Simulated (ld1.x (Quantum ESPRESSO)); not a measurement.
Before and after: TM potential for berkelium

- Element: Bk (Z = 97)
- Generator: ld1.x (Quantum ESPRESSO) 7.5
- Type: norm-conserving Troullier–Martins (Kleinman–Bylander form)
- Functional: PBE
- Relativity: scalar-relativistic
- Frozen core: [Xe] 4f14 5d10 5f8
- Valence charge: 11
- Reference configuration: 6s2 6p6 6d0 7s0 7p0 (charge +3)
- Partial waves: 6s (bound): rc 1.40 bohr; 6p (bound): rc 2.75 bohr; 6d (bound, empty): rc 3.65 bohr
- Local potential: all-electron potential smoothed inside 2.20 bohr (lloc = -2)
- Core correction: none

All-electron outer shells of the reference configuration (PBE, scalar-relativistic, ld1.x):

| shell | level (eV) | outermost node (bohr) | outermost maximum (bohr) |
| --- | --- | --- | --- |
| 6s | -82.45 | 0.70 | 1.21 |
| 6p | -50.55 | 0.80 | 1.46 |
| 5f | -31.80 | 0.39 | 0.89 |
| 7s | -23.61 | 1.54 | 2.82 |
| 6d | -23.25 | 0.95 | 2.01 |
| 7p | -16.76 | 1.92 | 3.54 |

Change: local potential all-electron potential smoothed inside 2.90 bohr (lloc = -2).

Cutoffs: the cutoffs (Ry, on a coarse ladder) from which the occupation-weighted sum of valence levels, in a spherical-Bessel basis at the reference potential, stays within 10 and 1 mRy of its value at 400 Ry; they do not see the model core or the augmentation charge, which bear on the density cutoff. Errors are all-electron minus pseudo energies relative to the spin-unpolarised reference configuration.

**Question.** What does the change do?

**Answer.** The potential gets neither clearly harder nor softer (70 Ry and 120 Ry → 70 Ry and 120 Ry); of the 7 tests that both files solve, the error grows in 0 and shrinks in 7 by more than 15 % and 0.3 meV (median size 3852.5 → 1158.9 meV); neither file shows a bound ghost at the reference potential, the only one tested. That the errors move this way runs against the usual rule that smaller radii transfer better.

| quantity | base | changed |
| --- | --- | --- |
| cutoff, loose | 70 Ry | 70 Ry |
| cutoff, tight | 120 Ry | 120 Ry |
| bound ghosts | none | none |
| error for 6s2 6p6 6d1 7s2 7p0, meV [ΔE -39.09 eV] | +3852 | -1159 |
| error for 6s2 6p6 6d1 7s1 7p0, meV [ΔE -31.84 eV] | +2589 | -791 |
| error for 6s2 6p6 6d1 7s0 7p0, meV [ΔE -18.82 eV] | +24 | +15 |
| error for 6s2 6p6 6d0 7s2 7p1, meV [ΔE -37.83 eV] | +4718 | -1397 |
| error for 6s2 6p6 6d1.5 7s1.5 7p0, meV [ΔE -37.73 eV] | +2959 | -799 |
| error for 6s2 6p5 6d1 7s2 7p0, meV [ΔE -7.85 eV] | +6984 | -1967 |
| error for 6s1 6p6 6d1 7s2 7p0, meV [ΔE 24.36 eV] | +8058 | -2033 |
| s: phases at 3.93 bohr within 0.05 rad from the reference energy up to (Ry; the scan ends near 5) | -2.5 | -2.3 |
| p: phases at 3.93 bohr within 0.05 rad from the reference energy up to (Ry; the scan ends near 5) | -1.6 | -1.6 |
| d: phases at 3.93 bohr within 0.05 rad from the reference energy up to (Ry; the scan ends near 5) | -0.3 | -0.4 |

Base: These tests converged, but a pseudo level misses the all-electron one widely, so the file describes the atom poorly there or has found another state: 6s2 6p6 6d1 7s2 7p0: 6p by 2.7 eV (a node warning on the way); 6s2 6p6 6d1 7s0 7p0: empty 7s by 3.4 eV; 6s2 6p6 6d0 7s2 7p1: 6p by 3.3 eV; 6s2 6p6 6d1.5 7s1.5 7p0: 6p by 2.1 eV; 6s2 6p5 6d1 7s2 7p0: 6p by 3.6 eV; 6s1 6p6 6d1 7s2 7p0: 6s by 5.0 eV.

Run times: of two timed runs behind this, the shorter needed 2.5 s of wall time and the longer 2.6 s, on one thread (processor not recorded).
